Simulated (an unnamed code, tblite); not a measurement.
Cost and result up the ladder for Cu(hfac)(C2Me2) (C₉H₇CuF₆O₂) (25 atoms). The state is a singlet with charge 0. Geometry: PBE-D4/def2-SVP.

```xyz
25

Cu   -0.794   -0.275   -0.031
O     0.285    0.487    1.416
C     1.492    0.834    1.234
C     2.165    1.394    2.507
F     1.407    2.370    3.045
F     3.394    1.904    2.269
F     2.295    0.411    3.424
C     2.261    0.747    0.055
C     1.772    0.197   -1.148
C     2.743    0.084   -2.344
F     2.152    0.518   -3.473
F     3.094   -1.208   -2.525
F     3.877    0.798   -2.165
O     0.616   -0.267   -1.391
H     3.294    1.111    0.079
C    -2.651   -0.625    0.523
C    -3.228   -0.375    1.852
C    -2.521   -0.960   -0.692
C    -2.821   -1.456   -2.044
H    -3.118    0.690    2.142
H    -4.307   -0.634    1.866
H    -2.714   -0.974    2.631
H    -3.902   -1.684   -2.146
H    -2.247   -2.378   -2.267
H    -2.545   -0.710   -2.816
```

The unnamed code on 2 threads of AMD EPYC 7R13 on a shared host and a share (18 GiB) of an NVIDIA H100 80GB HBM3; xTB runs through tblite. Times are rough, summed over both states, and most runs start from the orbitals of an earlier one. PBE0-D4/def2-TZVP serves as the yardstick here, not as an exact answer. The other state is a doublet.

The xTB rows come from tblite. LC-ωPBE has ω = 0.4 bohr⁻¹. Single mean-field runs in def2-TZVP are fitted with def2-universal-jkfit.

Raw xTB energies of ions are shifted by several eV.

```
                          level  functions  wall time  vertical IE (eV)  difference from PBE0-D4/def2-TZVP (eV)
                       GFN1-xTB         91          -             13.72                                    4.99
                       GFN2-xTB         84          -             13.51                                    4.77
               PBE-D4/def2-TZVP        614      8.6 s              8.35                                   -0.39
LC-ωPBE/def2-TZVP (with forces)        614       12 s              9.14                                    0.40
PBE0-D4/def2-TZVP (with forces)        614       12 s              8.74                                    0.00
```

Wall times with 25 atoms in the input: PBE-D4/def2-TZVP single point in the unnamed code (2 runs), 3.1 to 5.5 s each on one NVIDIA H100 GPU, with 2 threads; LC-wPBE/def2-TZVP single point in the unnamed code (2 runs), 4.8 to 7 s each on one NVIDIA H100 GPU, with 2 threads; PBE0-D4/def2-TZVP single point in the unnamed code (2 runs), 4.1 to 8 s each on one NVIDIA H100 GPU, with 2 threads. They ran on 2 threads of AMD EPYC 7R13, plus one NVIDIA H100 GPU. The machines and some GPUs were shared with other jobs. The unnamed code was a development build.
